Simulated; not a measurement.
Start from `N=[CH][AlH][F]` and change one atom or group to get `N=[CH][AlH][NH2]`.

PBE0-D4/def2-TZVP geometries, multiplicity 1. Each molecule was computed in one conformer, which needn't be the lowest.

| property | `N=[CH][AlH][F]` |
| --- | --- |
| LUMO energy (PBE/def2-TZVPP) / eV | -2.97 |
| size of the dipole moment (B3LYP/def2-TZVPP) / D | 1.96 |
| size of the dipole moment (PBE/def2-TZVPP) / D | 1.74 |
| HOMO–LUMO gap (B3LYP/def2-TZVPP) / eV | 4.55 |
| HOMO–LUMO gap (ωB97M-V/def2-TZVPP) / eV | 9.12 |
| ideal-gas entropy at 298 K and 1 bar (rigid rotor, harmonic PBE0-D4/def2-TZVP) / J/(mol·K) | 308 |

Question: Give the same properties after the change, and the shifts. (Estimate.)

Answer: the program gave:
```tsv
property	`N=[CH][AlH][NH2]`	shift
LUMO energy (PBE/def2-TZVPP) / eV	-2.20	0.77
size of the dipole moment (B3LYP/def2-TZVPP) / D	2.71	0.75
size of the dipole moment (PBE/def2-TZVPP) / D	2.70	0.96
HOMO–LUMO gap (B3LYP/def2-TZVPP) / eV	5.18	0.63
HOMO–LUMO gap (ωB97M-V/def2-TZVPP) / eV	9.86	0.74
ideal-gas entropy at 298 K and 1 bar (rigid rotor, harmonic PBE0-D4/def2-TZVP) / J/(mol·K)	328	20
```

With PBE0 the HOMO rises by 0.21 eV and the LUMO rises by 0.82 eV, so the gap widens by about 0.61 eV. PBE moves the HOMO by 0.24 eV and ωB97M-V by 0.16 eV. The zero-point energy changes by 59.8 kJ/mol with +6 modes. Dipoles are sizes alone; their direction can turn. Modes under 60 cm⁻¹, often nearly free rotors, make the harmonic entropy too high.

B3LYP here is the variant with VWN-RPA as its local correlation; programs differ in this.

Positive LUMOs are unbound, so they and the gaps depend on the basis.

Wall times of runs on species here (7 to 9 atoms): PBE0-D4/def2-TZVPP single point (2 runs), 2.1 to 4.2 s each; B97M-V/def2-TZVPP single point (2 runs), 8 to 9.6 s each; wB97M-V/def2-TZVPP single point (2 runs), 9 to 16 s each; PBE0-D4/def2-TZVP relaxation (2 runs), 17 to 35 s each; PBE0-D4/def2-TZVP vibrational analysis (2 runs), 90 s to 2.8 min each. They ran on 2 threads of Arm Neoverse V2 or Intel Xeon at 2.5 GHz. The hosts were shared, so the times are rough. The program was a development build.
